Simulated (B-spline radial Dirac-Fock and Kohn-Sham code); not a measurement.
Scattering functions of Fr³⁹⁺

System: francium as Fr³⁹⁺ in the configuration 1s2 2s2 2p6 3s2 3p6 3d10 4s2 4p6 4d10 4f2.

These are calculated numbers from a B-spline atomic structure program; the model is relativistic Hartree-Fock (Dirac-Fock) wave functions, averaged over the configuration. f₀ is the Fourier transform of the spherical electron density, S the Waller-Hartree incoherent function, and s = sin θ/λ.

```csv
s (Å⁻¹),f₀,S
0,48.000,0.000
0.05,47.940,0.047
0.1,47.761,0.188
0.15,47.465,0.419
0.2,47.054,0.737
0.25,46.535,1.137
0.3,45.913,1.611
0.35,45.194,2.152
0.4,44.387,2.752
0.45,43.499,3.402
0.5,42.541,4.094
0.6,40.452,5.567
0.7,38.197,7.109
0.8,35.856,8.669
0.9,33.503,10.211
1,31.201,11.711
1.1,29.003,13.157
1.2,26.949,14.544
1.4,23.367,17.153
1.6,20.529,19.558
1.8,18.363,21.774
2,16.724,23.798
2.5,13.913,27.991
3,11.706,31.108
3.5,9.671,33.495
4,7.946,35.415
5,5.765,38.368
6,4.757,40.531
```

f₀ starts at the number of electrons, 48, and has fallen to half at s ≈ 1.36 Å⁻¹. The sum of ⟨r²⟩ over the electrons is 3.257 bohr².
